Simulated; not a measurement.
Reaction (redistribution): `CB(S)Br` + `C=CO[Si](F)(F)F` → `C=COB(C)S` + `F[Si](F)(F)Br`

Isolated molecules relaxed with PBE0-D4/def2-TZVP; ΔE leaves out vibrations. CCSD(T)/CBS is the MP2 limit (def2-TZVPP, def2-QZVPP) plus CCSD(T) − MP2 in def2-TZVPP, frozen cores. DFT in def2-TZVPP. For Br outer-core shells are correlated without core-valence functions, which leaves a few kJ/mol of doubt a bond. Scalar relativity is left out up to krypton. Each species was taken in one conformer, which may not be the lowest.

(1) Is it downhill or uphill in electronic energy at CCSD(T)/CBS, and by how much? (An estimate is asked.)

(2) What do these levels give: PBE, r2SCAN, HF/def2-TZVPP, MP2/def2-TZVPP, HF/def2-QZVPP, SCS-MP2/def2-QZVPP? (An estimate is asked.)

Largest T1 diagnostic among the species: 0.013.

Results:

(1) The calculation gave: Downhill: ΔE = -14.6 kJ/mol.

(2) The program gave: PBE -25.5, r2SCAN -18.8, HF/def2-TZVPP -13.1, MP2/def2-TZVPP -11.9, HF/def2-QZVPP -13.2, SCS-MP2/def2-QZVPP -12.7 kJ/mol.

From PBE to PBE0 (25 % exact exchange), in def2-TZVPP and without D4, ΔE moves by +3.5 kJ/mol.

Wall times of runs on species here: PBE0-D4/def2-TZVP vibrational analysis (2 runs), 71 s to 2.6 min each. They ran on 2 threads of AMD EPYC 7R13 (where recorded), plus one NVIDIA H100 GPU for one of the runs. Some shared hosts and GPUs; development build.
